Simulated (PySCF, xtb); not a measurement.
C3H2O, SMILES C=C=C=O.

Harmonic wavenumbers (cm⁻¹) from GFN2-xTB (xtb 6.7.1) at its own minimum, in rising order: 171, 220, 386, 596, 913, 974, 1026, 1410, 1775, 2314, 3000, 3059.

Q: What does r2SCAN-D4/def2-SVP (PySCF 2.14.0) give at its own minimum? (Estimate from the structure and the level; the computed values follow.)

A: 148, 264, 480, 700, 952, 998, 1049, 1454, 1780, 2270, 3072, 3163. Paired by order, the mean absolute difference is 52 cm⁻¹ and the zero-point energies are 22.7 and 23.3 kcal/mol.
